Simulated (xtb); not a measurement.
C4H10N, charge -1, singlet, at a GFN2-xTB geometry (a state made from the parent by changing its charge); GFN1-xTB (xtb).

Here is a job for xtb.
```
$ xtb mol.xyz --gfn 1 --chrg -1 --uhf 0 --json

# file mol.xyz
15

C      0.15440804     1.18134810    -0.96239421
C      0.06778633     0.03155092     0.15198569
C      0.56023097    -1.27711939    -0.63303642
C     -1.43442923    -0.17806727     0.43828225
N      0.71118369     0.29712686     1.34158682
H     -0.42593634     0.94049952    -1.85776302
H     -0.21990730     2.11265907    -0.53884290
H      1.19501760     1.33253437    -1.25114456
H      0.48167996    -2.13754304     0.03055132
H     -0.02804130    -1.46994095    -1.53483936
H      1.60655609    -1.16055783    -0.91714815
H     -1.55664959    -1.00502235     1.13476618
H     -1.84095740     0.71730888     0.90402763
H     -1.99577242    -0.39299557    -0.47436745
H      1.71774819     0.43689573     1.14462862
```

**Question.** Write the output that xtb gives for this input, abridged.

**Answer.** 
```
   ID    Z sym.   atoms
    1    6 C      1-4
    2    7 N      5
    3    1 H      6-15

           -------------------------------------------------
          |                Calculation Setup                |
           -------------------------------------------------

           -------------------------------------------------
          |                 G F N 1 - x T B                 |
           -------------------------------------------------

          ...................................................
          :                      SETUP                      :
          :.................................................:
          :  # basis functions                  40          :
          :  # atomic orbitals                  40          :
          :  # shells                           30          :
          :  # electrons                        32          :
          :  # halogen bonds                     0          :
          :  max. iterations                   250          :
          :  Hamiltonian                  GFN1-xTB          :
          :  restarted?                      false          :
          :  GBSA solvation                  false          :
          :  PC potential                    false          :
          :  electronic temp.          300.0000000     K    :
          :  accuracy                    1.0000000          :
          :  -> integral cutoff          0.2500000E+02      :
          :  -> integral neglect         0.1000000E-07      :
          :  -> SCF convergence          0.1000000E-05 Eh   :
          :  -> wf. convergence          0.2000000E-04 e    :
          :  Broyden damping             0.4000000          :
          :  net charge                         -1          :
          :  unpaired electrons                  0          :
          ...................................................

 iter      E             dE          RMSdq      gap      omega  full diag
   1    -17.3672412 -0.173672E+02  0.793E+00    5.21       0.0  T
   2    -17.4111732 -0.439319E-01  0.472E+00    4.04       1.0  T
   3    -17.4114223 -0.249113E-03  0.782E-01    3.41       1.0  T
   4    -17.4134340 -0.201172E-02  0.125E-01    3.74       1.0  T
   5    -17.4135106 -0.766442E-04  0.237E-02    3.76       1.1  T
   6    -17.4135132 -0.254783E-05  0.289E-03    3.75       8.9  T
   7    -17.4135133 -0.898600E-07  0.135E-03    3.75      19.1  T
   8    -17.4135133 -0.123972E-07  0.215E-04    3.75     120.2  T
   9    -17.4135133 -0.762103E-09  0.408E-05    3.75     633.0  T
  10    -17.4135133 -0.108145E-10  0.102E-05    3.75    2520.0  T

   *** convergence criteria satisfied after 10 iterations ***

         :::::::::::::::::::::::::::::::::::::::::::::::::::::
         ::                     SUMMARY                     ::
         :::::::::::::::::::::::::::::::::::::::::::::::::::::
         :: total energy             -17.211063190988 Eh    ::
         :: gradient norm              0.021543441123 Eh/a0 ::
         :: HOMO-LUMO gap              3.749810481485 eV    ::
         ::.................................................::
         :: SCC energy               -17.413513291774 Eh    ::
         :: -> electrostatic           0.171963108112 Eh    ::
         :: repulsion energy           0.207596103836 Eh    ::
         :: dispersion energy         -0.005146003050 Eh    ::
         :: halogen bond corr.         0.000000000000 Eh    ::
         :: add. restraining           0.000000000000 Eh    ::
         :: total charge              -1.000000000000 e     ::
         :::::::::::::::::::::::::::::::::::::::::::::::::::::

           -------------------------------------------------
          |                Property Printout                |
           -------------------------------------------------

    * Orbital Energies and Occupations

         #    Occupation            Energy/Eh            Energy/eV
      -------------------------------------------------------------
         1        2.0000           -0.4563356             -12.4175
       ...           ...                  ...                  ...
         4        2.0000           -0.4301085             -11.7038
         5        2.0000           -0.3613976              -9.8341
         6        2.0000           -0.3402718              -9.2593
         7        2.0000           -0.3392628              -9.2318
         8        2.0000           -0.3365193              -9.1572
         9        2.0000           -0.3213856              -8.7453
        10        2.0000           -0.3190307              -8.6813
        11        2.0000           -0.3036311              -8.2622
        12        2.0000           -0.2715292              -7.3887
        13        2.0000           -0.2601033              -7.0778
        14        2.0000           -0.2319252              -6.3110
        15        2.0000           -0.1332496              -3.6259
        16        2.0000           -0.0777624              -2.1160 (HOMO)
        17                          0.0600406               1.6338 (LUMO)
        18                          0.0653857               1.7792
        19                          0.0665875               1.8119
        20                          0.0984973               2.6802
        21                          0.1196393               3.2555
        22                          0.1225303               3.3342
        23                          0.1361913               3.7060
        24                          0.1369518               3.7266
        25                          0.1535224               4.1776
        26                          0.1947348               5.2990
        27                          0.2440178               6.6401
       ...                                ...                  ...
        40                          0.6827899              18.5797
      -------------------------------------------------------------
                  HL-Gap            0.1378030 Eh            3.7498 eV
             Fermi-level           -0.0088609 Eh           -0.2411 eV

  Mulliken/CM5 charges         n(s)   n(p)   n(d)
     1C    -0.13009 -0.27338   1.026  3.104  0.000
     2C     0.22666  0.26241   1.051  2.723  0.000
     3C    -0.13009 -0.27338   1.026  3.104  0.000
     4C    -0.09365 -0.23490   1.010  3.083  0.000
     5N    -0.83432 -1.10545   1.531  4.304  0.000
     6H    -0.02602  0.02602   1.026  0.000  0.000
     7H    -0.01099  0.04304   1.011  0.000  0.000
     8H    -0.01260  0.04096   1.013  0.000  0.000
     9H    -0.01099  0.04304   1.011  0.000  0.000
    10H    -0.02602  0.02602   1.026  0.000  0.000
    11H    -0.01260  0.04096   1.013  0.000  0.000
    12H    -0.00566  0.04997   1.006  0.000  0.000
    13H    -0.00566  0.04997   1.006  0.000  0.000
    14H    -0.02996  0.02290   1.030  0.000  0.000
    15H     0.10200  0.28181   0.898  0.000  0.000

Wiberg/Mayer (AO) data.
largest (>0.10) Wiberg bond orders for each atom

 ---------------------------------------------------------------------------
     #   Z sym  total        # sym  WBO       # sym  WBO       # sym  WBO
 ---------------------------------------------------------------------------
     1   6 C    3.972 --     8 H    0.988     6 H    0.988     7 H    0.987
                             2 C    0.911
     2   6 C    3.964 --     5 N    1.159     4 C    0.976     3 C    0.911
                             1 C    0.911
     3   6 C    3.972 --    11 H    0.988    10 H    0.988     9 H    0.987
                             2 C    0.911
     4   6 C    3.985 --    14 H    0.989    13 H    0.986    12 H    0.986
                             2 C    0.976
     5   7 N    2.430 --     2 C    1.159    15 H    0.987
     6   1 H    1.011 --     1 C    0.988
     7   1 H    1.032 --     1 C    0.987
     8   1 H    1.023 --     1 C    0.988
     9   1 H    1.032 --     3 C    0.987
    10   1 H    1.011 --     3 C    0.988
    11   1 H    1.023 --     3 C    0.988
    12   1 H    1.029 --     4 C    0.986
    13   1 H    1.029 --     4 C    0.986
    14   1 H    1.012 --     4 C    0.989
    15   1 H    1.011 --     5 N    0.987
 ---------------------------------------------------------------------------

Topologies differ in total number of bonds
Writing topology from bond orders to xtbtopo.mol

 dipole moment from electron density (au)
     X       Y       Z
  -0.4863  -0.3533  -2.0379  total (Debye):    5.400

           -------------------------------------------------
          | TOTAL ENERGY              -17.211063190988 Eh   |
          | GRADIENT NORM               0.021543441123 Eh/α |
          | HOMO-LUMO GAP               3.749810481485 eV   |
           -------------------------------------------------

normal termination of xtb
```
